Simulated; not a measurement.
A set of 12 reactions (ligand exchange), with CCSD(T)/CBS values in kJ/mol:

```
                                                                                reaction      ΔE
               `[Cl][GaH][CH2][GeH3]` + `C=C(N)O` → `C=C(N)[O][GeH3]` + `[CH3][GaH][Cl]`   -25.5
                                `Cl[SiH2][CH2][GeH3]` + NH₃ → `N[SiH2][CH2][GeH3]` + HCl    55.5
               `Cl[SiH2][CH2][GeH3]` + `CN[SiH3]` → `CN([SiH3])[SiH2]Cl` + `[CH3][GeH3]`   -63.8
                                              `C[SiH](I)C=N` + NH₃ → `C[SiH](N)C=N` + HI    46.2
                                `Cl[SiH2][CH2][GeH3]` + HBr → `[GeH3][Br]` + `C[SiH2]Cl`   -84.5
`[CH3][Al]1[O][CH]1[SiH3]` + `N[SiH](F)Cl` → `F[SiH](Cl)N[SiH3]` + `[CH3][Al]1[CH2][O]1`   -47.6
                        `OC[Te][SiH2]F` + `O[SiH](F)S` → `O[SiH](F)S[SiH2]F` + `OC[TeH]`   -10.7
                 `[NH2][GeH]([OH])[SbH2]` + `NC=O` → `O=C[NH][SbH2]` + `[NH2][GeH2][OH]`    50.4
                         `[SiH3]/C=C/[SiH3]` + `N=C(F)F` → `FC(F)=N[SiH3]` + `C=C[SiH3]`   -50.1
                     `OC(O)[SiH2]Cl` + `C=C[SiH](N)Cl` → `C=C[SiH](Cl)N[SiH2]Cl` + `OCO`   -93.9
                                             `B[Si](C)(C)S` + H–F → `B[Si](C)(F)S` + CH₄  -132.1
                         `C[SiH](Cl)[SiH2]F` + `OC[TeH]` → `OC[Te][SiH2]F` + `C[SiH2]Cl`   -73.8
```

Program: an electronic-structure code. Geometries: PBE0-D4/def2-TZVP. ΔE: electronic, gas phase. CCSD(T)/CBS adds triple-zeta CCSD(T) − MP2 to the extrapolated MP2 energy (def2 sets, frozen cores). This one scheme is used for every species. DFT in def2-TZVPP. B3LYP here is the variant with VWN-RPA as its local correlation; programs differ in this. Elements past krypton have def2 core potentials. For Br, Ga, Ge, I, Sb, Te outer-core shells are correlated without core-valence functions, which leaves a few kJ/mol of doubt a bond. Scalar relativity is left out up to krypton. One conformer a species, not always the lowest. Close contacts that the SMILES don't draw, and that count in the energies: S···B 2.08 Å in `B[Si](C)(C)S`; S···B 2.10 Å in `B[Si](C)(F)S`.

Q: Give the mean, mean absolute and largest difference (level minus CCSD(T)/CBS, kJ/mol) for: r2SCAN-D4, PBE0-D4, B3LYP-D4, ωB97X-V, ωB97M-V, B2PLYP, PBE0, B3LYP, HF/def2-TZVPP, CCSD/def2-TZVPP, CCSD(T)/def2-TZVPP, HF/def2-QZVPP, MP2/def2-QZVPP, HF/CBS(def2). (Best estimate.)

A: Computed: 
| level | mean | mean absolute | largest |
| --- | --- | --- | --- |
| r2SCAN-D4 | -0.7 | 4.1 | -10.2 |
| PBE0-D4 | 3.2 | 4.4 | 13.3 |
| B3LYP-D4 | -2.5 | 4.7 | -10.1 |
| ωB97X-V | -2.1 | 4.0 | -7.7 |
| ωB97M-V | -2.2 | 3.3 | -7.4 |
| B2PLYP | -3.3 | 4.2 | -12.8 |
| PBE0 | 3.1 | 5.4 | 12.8 |
| B3LYP | -2.8 | 6.7 | -18.6 |
| HF/def2-TZVPP | -9.3 | 9.9 | -27.4 |
| CCSD/def2-TZVPP | -2.4 | 3.4 | -9.8 |
| CCSD(T)/def2-TZVPP | -1.5 | 2.6 | -8.2 |
| HF/def2-QZVPP | -10.0 | 10.5 | -27.6 |
| MP2/def2-QZVPP | -1.0 | 3.2 | -10.3 |
| HF/CBS(def2) | -10.1 | 10.6 | -27.8 |

The largest T1 diagnostic in the set is 0.017, for `O=C[NH][SbH2]` (customary mark 0.02).

CCSD(T)/CBS is a level of theory with its own doubt, and the functionals carry their triple-zeta basis error, so these figures describe this set and don't rank the functionals.

Wall-clock times of runs on species here (2 to 14 atoms): PBE0-D4/def2-TZVPP single point (42 runs), 0.15 to 7 s each on 2 to 4 threads, plus one NVIDIA H100 GPU for one of the runs; B3LYP-D4/def2-TZVPP single point (42 runs), 0.25 to 10 s each on 2 to 4 threads, plus one NVIDIA H100 GPU for one of the runs; wB97X-V/def2-TZVPP single point (42 runs), 0.4 to 14 s each on 2 to 4 threads, plus one NVIDIA H100 GPU for one of the runs; wB97M-V/def2-TZVPP single point (42 runs), 0.55 to 20 s each on 2 to 4 threads, plus one NVIDIA H100 GPU for one of the runs; PBE0-D4/def2-TZVP relaxation (42 runs), 0.65 to 86 s each on 2 to 4 threads, plus one NVIDIA H100 GPU for 2 of the runs; PBE0-D4/def2-TZVP vibrational analysis (36 runs), 1.2 s to 4.5 min each on 2 to 4 threads, plus one NVIDIA H100 GPU for one of the runs. They ran on various AMD EPYC, Arm Neoverse and Intel Xeon processors (where recorded). Some hosts and some GPUs were shared with other jobs. The program was a development build.
